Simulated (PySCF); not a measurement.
**Frontier orbitals and the lowest excitations**

Species: C5H10NOPSi.
Z-matrix (Å and degrees, PBE0-D3(BJ)/def2-SVP geometry), rows numbered from 1:
```
C 
N   1  1.4427
C   2  1.4387  1  118.18
C   2  1.3555  1  121.34  3   157.84
O   4  1.3415  2  115.55  1    17.59
C   5  1.3598  4  111.84  2   177.90
C   6  1.3543  5  115.72  4     0.53
Si  7  1.8616  6  123.21  5  -179.48
P   4  1.7480  2  129.46  1  -163.22
H   1  1.1071  2  112.21  3   -68.76
H   1  1.0957  2  109.98  3   170.56
H   1  1.1002  2  109.46  3    51.49
H   3  1.1074  2  112.46  1    85.01
H   3  1.0988  2  109.45  1   -36.05
H   3  1.1018  2  109.77  1  -154.90
H   6  1.0895  5  113.37  4  -179.95
H   8  1.4946  7  111.16  6  -121.58
H   8  1.4945  7  111.13  6   118.18
H   8  1.4960  7  108.79  6    -1.67
```

Level of theory: TDDFT CAM-B3LYP/def2-SVPD, vertical, gas phase, core orbitals frozen in the response (PySCF 2.14.0, density-fitted response routines).

Kohn–Sham orbitals with the atoms that hold most of them (Löwdin shares over 4%, at most four atoms; ? is withheld):

```csv
orbital,ε (eV),atoms
LUMO+2,1.23,"C6 22%, C7 22%, P9 15%, Si8 9%"
LUMO+1,1.19,"C1 12%, O5 10%, C4 10%, C6 10%"
LUMO,?,?
HOMO,-6.63,"P9 31%, N2 20%, C4 15%, C6 13%"
HOMO-1,-8.96,?
HOMO-2,-9.20,"P9 62%, C7 14%, C4 7%, O5 6%"
HOMO-3,-9.96,"N2 29%, C4 16%, C3 8%, C6 8%"
```

(1) Give the leading atoms of the HOMO-1.

(2) Give the leading atoms of the LUMO.

(3) What is the LUMO energy, and the HOMO–LUMO gap?

## Answers

(1) C7 (bonded to C, P and Si) 30%; O5 (bonded to 2 C) 18%; P9 (bonded to 2 C) 15%; C6 (bonded to C, O and H) 14%. By element: carbon 44% or more, oxygen 18%, phosphorus 15%.

(2) C4 (bonded to N, O and P) 22%; P9 (bonded to 2 C) 21%; O5 (bonded to 2 C) 11%; N2 (bonded to 3 C) 10%.

(3) ε(LUMO) = 0.86 eV; the gap is 7.48 eV (0.2751 hartree).

How does S1 compare with the orbital gap of 7.48 eV?

S1 is at 4.70 eV (f = 0.236), 2.79 eV below the gap, made of HOMO→LUMO (87%). Without the coupling terms of the response equations the lowest excitation would equal the gap.

Next come S2 at 5.07 eV (f 0.045), HOMO→LUMO+1 (50%), HOMO→LUMO+2 (25%); S3 at 5.13 eV (f 0.065), HOMO→LUMO+2 (50%), HOMO→LUMO+3 (14%), HOMO→LUMO+5 (8%); S4 at 5.29 eV (f 0.026), HOMO→LUMO+1 (28%), HOMO→LUMO+3 (26%), HOMO→LUMO+2 (15%); S5 at 5.96 eV (f 0.0078), HOMO→LUMO+5 (44%), HOMO→LUMO+3 (26%), HOMO→LUMO+6 (12%).

On an Intel Xeon Platinum 8488C with one thread, shared host with 192 logical CPUs at a one-minute load of 42, this took 2.6 min and 1.4 GiB of memory at its peak.
